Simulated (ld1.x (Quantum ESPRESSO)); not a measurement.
## u(r) = r·R(r): atom against pseudo-atom (curium)

Columns: radius, all-electron u(r) and pseudo u(r) of the 6d shell (level -3.23 eV) of curium in the configuration [Xe] 4f14 5d10 5f7 6s2 6p6 6d1 7s1 7p1; PBEsol, scalar-relativistic, TM scheme, ld1.x (Quantum ESPRESSO) 7.5.

```json
{"r (bohr)": "0.125", "all-electron": "0.0579", "pseudo": "-0.0006"}
{"r (bohr)": "0.250", "all-electron": "-0.1745", "pseudo": "-0.0046"}
{"r (bohr)": "0.375", "all-electron": "-0.0212", "pseudo": "-0.0150"}
{"r (bohr)": "0.500", "all-electron": "0.1887", "pseudo": "-0.0344"}
{"r (bohr)": "0.625", "all-electron": "0.2701", "pseudo": "-0.0643"}
{"r (bohr)": "0.750", "all-electron": "0.2273", "pseudo": "-0.1051"}
{"r (bohr)": "0.875", "all-electron": "0.1138", "pseudo": "-0.1560"}
{"r (bohr)": "1.000", "all-electron": "-0.0246", "pseudo": "-0.2153"}
{"r (bohr)": "1.125", "all-electron": "-0.1607", "pseudo": "-0.2801"}
{"r (bohr)": "1.250", "all-electron": "-0.2813", "pseudo": "-0.3467"}
{"r (bohr)": "1.375", "all-electron": "-0.3812", "pseudo": "-0.4115"}
{"r (bohr)": "1.500", "all-electron": "-0.4603", "pseudo": "-0.4706"}
{"r (bohr)": "1.625", "all-electron": "-0.5202", "pseudo": "-0.5213"}
{"r (bohr)": "1.750", "all-electron": "-0.5632", "pseudo": "-0.5615"}
{"r (bohr)": "1.875", "all-electron": "-0.5923", "pseudo": "-0.5905"}
{"r (bohr)": "2.000", "all-electron": "-0.6098", "pseudo": "-0.6089"}
{"r (bohr)": "2.125", "all-electron": "-0.6181", "pseudo": "-0.6178"}
{"r (bohr)": "2.250", "all-electron": "-0.6190", "pseudo": "-0.6190"}
{"r (bohr)": "2.375", "all-electron": "-0.6143", "pseudo": "-0.6143"}
{"r (bohr)": "2.500", "all-electron": "-0.6052", "pseudo": "-0.6052"}
{"r (bohr)": "2.625", "all-electron": "-0.5928", "pseudo": "-0.5928"}
{"r (bohr)": "2.750", "all-electron": "-0.5781", "pseudo": "-0.5781"}
{"r (bohr)": "2.875", "all-electron": "-0.5617", "pseudo": "-0.5617"}
{"r (bohr)": "3.000", "all-electron": "-0.5442", "pseudo": "-0.5442"}
{"r (bohr)": "3.125", "all-electron": "-0.5260", "pseudo": "-0.5260"}
{"r (bohr)": "3.250", "all-electron": "-0.5073", "pseudo": "-0.5073"}
```

How many radial nodes do the two functions have?

The all-electron 6d function has n − l − 1 = 3; the pseudo-wave has 0, since the states of the same l below it are removed with the core.

At about which radius was the pseudo-wave matched?

2.50 bohr. The columns agree to 0.0005 from 2.12 bohr on; several derivatives are matched, so the curves merge somewhat inside the radius.

Where does each function peak?

Outermost all-electron maximum near 2.25 bohr, pseudo maximum near 2.25 bohr (to the table’s step).

Is the pseudo-wave norm-conserving?

Yes: the TM scheme keeps the norm inside the radius equal to the all-electron one, which fixes the energy derivative of the logarithmic derivative at the level.

Run time: the calculation behind this took 8 s on one thread (processor not recorded).
